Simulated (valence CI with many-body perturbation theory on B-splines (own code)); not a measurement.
## Energy levels of Cn97+

Calculated by relativistic CI+MBPT: five valence electrons over a frozen Dirac-Fock core [Ne], a basis of 9 s, 9 p, 8 d, 6 f, 3 g, 1 h functions for each j, with the one-electron correlation potential Σ1 (screened to all orders), the two-electron term Σ2, the three-electron term Σ3, Breit, model QED; selected single and double excitations, second order for the rest (own B-spline code, finite nucleus).

The last digits are not significant, and no measured levels were compared; by estimate large intervals hold to a few tenths of a per cent, small ones and those within an open d or f shell to about a per cent. Among the levels kept, up to 620 cm⁻¹ of a level comes from second order outside the variational space, and about a tenth of that is noise between levels of different J, which matters for small intervals. The start configuration was taken from a lighter ion of the sequence.

Levels 1 to 45 of 53, with energies above the lowest level, (3s^2 3p1/2^2 3p3/2) J=3/2. "Leading %" is the weight of the configuration and term that name the level; weights of strongly mixed levels are sums over their largest components and can fall short. In the jj column 3d3/2^4 stands for four electrons in 3d with j = 3/2. Lifetimes count E1, E2, E3, M1 and M2 decay at the calculated energies, and are blank where another channel may lead or the interval is too uncertain; long ones can be off by a factor of two.

| No. | Configuration | Term | J | E (eV) | Leading % | g | Leading jj | Lifetime |
| --- | --- | --- | --- | --- | --- | --- | --- | --- |
| 1 | 3s²3p³ | ²P° | 3/2 | 0.0 | 50 | 1.303 | 3s^2 3p1/2^2 3p3/2 (100 %) |  |
| 2 | 3s²3p²3d | ²D | 3/2 | 396.1 | 44 | 0.763 | 3s^2 3p1/2^2 3d3/2 (100 %) | 29.7 ps |
| 3 | 3s²3p²3d | ²D | 5/2 | 964.0 | 37 | 1.170 | 3s^2 3p1/2^2 3d5/2 (100 %) | 304 fs |
| 4 | 3s²3p³ | ⁴S° | 3/2 | 2959.3 | 55 | 1.437 | 3s^2 3p1/2 3p3/2^2 (100 %) | 4.72 ps |
| 5 | 3s²3p³ | ²D° | 5/2 | 2975.3 | 100 | 1.162 | 3s^2 3p1/2 3p3/2^2 (100 %) | 7.03 ps |
| 6 | 3s²3p³ | ²P° | 1/2 | 3003.4 | 100 | 0.612 | 3s^2 3p1/2 3p3/2^2 (100 %) | 7.29 ps |
| 7 | 3s3p⁴ | ⁴P | 5/2 | 3298.8 | 62 | 1.407 | 3s 3p1/2^2 3p3/2^2 (92 %) | 54.9 fs |
| 8 | 3s²3p²3d | ⁴F | 3/2 | 3332.8 | 22 | 1.075 | 3s^2 3p1/2 3p3/2 3d3/2 (60 %) | 54.4 fs |
| 9 | 3s²3p²3d | ⁴F | 5/2 | 3345.2 | 47 | 0.952 | 3s^2 3p1/2 3p3/2 3d3/2 (97 %) | 5.40 ps |
| 10 | 3s3p⁴ | ²S | 1/2 | 3346.3 | 34 | 1.232 | 3s 3p1/2^2 3p3/2^2 (51 %) | 48.1 fs |
| 11 | 3s²3p²3d | ⁴D | 1/2 | 3355.9 | 51 | 0.869 | 3s^2 3p1/2 3p3/2 3d3/2 (73 %) | 210 fs |
| 12 | 3s²3p²3d | ⁴D | 3/2 | 3357.6 | 23 | 0.931 | 3s^2 3p1/2 3p3/2 3d3/2 (76 %) | 48.2 fs |
| 13 | 3s²3p²3d | ²G | 7/2 | 3362.9 | 58 | 0.978 | 3s^2 3p1/2 3p3/2 3d3/2 (100 %) | 35.8 ps |
| 14 | 3s²3p²3d | ²D | 5/2 | 3424.5 | 37 | 1.117 | 3s^2 3p1/2 3p3/2 3d3/2 (95 %) | 5.33 fs |
| 15 | 3s²3p²3d | ²P | 1/2 | 3450.9 | 32 | 1.661 | 3s^2 3p1/2 3p3/2 3d3/2 (78 %) | 3.56 fs |
| 16 | 3s²3p²3d | ²D | 3/2 | 3459.0 | 23 | 1.174 | 3s^2 3p1/2 3p3/2 3d3/2 (63 %) | 2.38 fs |
| 17 | 3s3p³3d | ⁴D° | 5/2 | 3688.7 | 28 | 1.204 | 3s 3p1/2^2 3p3/2 3d3/2 (97 %) | 1.39 ps |
| 18 | 3s3p³3d | ⁴D° | 3/2 | 3691.2 | 29 | 1.172 | 3s 3p1/2^2 3p3/2 3d3/2 (97 %) | 249 fs |
| 19 | 3s3p³3d | ⁴P° | 1/2 | 3697.5 | 47 | 2.190 | 3s 3p1/2^2 3p3/2 3d3/2 (99 %) | 1.34 ps |
| 20 | 3s3p³3d | ²F° | 7/2 | 3708.1 | 29 | 1.176 | 3s 3p1/2^2 3p3/2 3d3/2 (99 %) | 2.50 ps |
| 21 | 3s3p³3d | ²D° | 3/2 | 3732.9 | 20 | 1.007 | 3s 3p1/2^2 3p3/2 3d3/2 (80 %) | 43.4 fs |
| 22 | 3s²3p3d² | ⁴G° | 5/2 | 3734.8 | 30 | 0.791 | 3s^2 3p1/2 3d3/2^2 (61 %) | 73.2 fs |
| 23 | 3s3p³3d | ⁴D° | 1/2 | 3755.0 | 36 | 0.531 | 3s 3p1/2^2 3p3/2 3d3/2 (78 %) | 17.6 fs |
| 24 | 3s3p³3d | ²F° | 5/2 | 3782.0 | 19 | 0.855 | 3s 3p1/2^2 3p3/2 3d3/2 (63 %) | 4.71 fs |
| 25 | 3s²3p3d² | ²P° | 1/2 | 3851.5 | 40 | 0.614 | 3s^2 3p1/2 3d3/2^2 (78 %) | 3.75 fs |
| 26 | 3s²3p3d² | ²D° | 3/2 | 3863.7 | 34 | 0.802 | 3s^2 3p1/2 3d3/2^2 (78 %) | 2.41 fs |
| 27 | 3s²3p²3d | ⁴D | 7/2 | 3890.7 | 49 | 1.284 | 3s^2 3p1/2 3p3/2 3d5/2 (100 %) | 7.68 ps |
| 28 | 3s²3p²3d | ²G | 9/2 | 3909.2 | 66 | 1.152 | 3s^2 3p1/2 3p3/2 3d5/2 (100 %) | 53.5 ps |
| 29 | 3s²3p²3d | ²P | 3/2 | 3914.6 | 49 | 1.294 | 3s^2 3p1/2 3p3/2 3d5/2 (100 %) | 367 fs |
| 30 | 3s²3p²3d | ²F | 5/2 | 3920.6 | 41 | 1.076 | 3s^2 3p1/2 3p3/2 3d5/2 (100 %) | 418 fs |
| 31 | 3s²3p²3d | ⁴P | 5/2 | 3944.3 | 42 | 1.281 | 3s^2 3p1/2 3p3/2 3d5/2 (99 %) | 158 fs |
| 32 | 3s²3p²3d | ²F | 7/2 | 3952.0 | 70 | 1.117 | 3s^2 3p1/2 3p3/2 3d5/2 (100 %) | 181 fs |
| 33 | 3s²3p²3d | ²D | 3/2 | 3968.2 | 59 | 0.919 | 3s^2 3p1/2 3p3/2 3d5/2 (100 %) | 255 fs |
| 34 | 3s²3p²3d | ²P | 1/2 | 3971.1 | 54 | 1.212 | 3s^2 3p1/2 3p3/2 3d5/2 (99 %) | 210 fs |
| 35 | 3s3p²3d² | ⁴F | 3/2 | 4096.6 | 44 | 0.502 | 3s 3p1/2^2 3d3/2^2 (100 %) | 4.43 ps |
| 36 | 3s3p²3d² | ⁴F | 5/2 | 4115.0 | 21 | 1.011 | 3s 3p1/2^2 3d3/2^2 (100 %) | 2.29 ps |
| 37 | 3s3p²3d² | ⁴P | 1/2 | 4153.6 | 42 | 2.035 | 3s 3p1/2^2 3d3/2^2 (99 %) | 3.41 ps |
| 38 | 3s3p³3d | ⁴F° | 9/2 | 4228.6 | 52 | 1.302 | 3s 3p1/2^2 3p3/2 3d5/2 (99 %) | 8.87 ps |
| 39 | 3s3p³3d | ²D° | 5/2 | 4260.8 | 30 | 1.331 | 3s 3p1/2^2 3p3/2 3d5/2 (97 %) | 62.9 fs |
| 40 | 3s3p³3d | ⁴D° | 7/2 | 4272.7 | 34 | 1.255 | 3s 3p1/2^2 3p3/2 3d5/2 (95 %) | 180 fs |
| 41 | 3s3p³3d | ²D° | 3/2 | 4281.4 | 35 | 1.091 | 3s 3p1/2^2 3p3/2 3d5/2 (93 %) | 80.1 fs |
| 42 | 3s3p³3d | ²F° | 7/2 | 4292.6 | 25 | 1.144 | 3s 3p1/2^2 3p3/2 3d5/2 (78 %) | 20.7 fs |
| 43 | 3s²3p3d² | ⁴F° | 5/2 | 4308.5 | 25 | 1.075 | 3s^2 3p1/2 3d3/2 3d5/2 (71 %) | 158 fs |
| 44 | 3s²3p3d² | ⁴G° | 7/2 | 4310.9 | 45 | 1.010 | 3s^2 3p1/2 3d3/2 3d5/2 (92 %) | 131 fs |
| 45 | 3s3p³3d | ²P° | 1/2 | 4318.2 | 33 | 0.906 | 3s 3p1/2^2 3p3/2 3d5/2 (83 %) | 247 fs |

The ionisation energy to 3s²3p² ³P0 of the next ion comes out as 16122 eV. All 53 levels together are meant to be complete up to 4493.3 eV.

Time and hardware: the calculation behind this took 5.3 min of wall time on one thread of Arm Neoverse N1. The host was shared with other jobs.
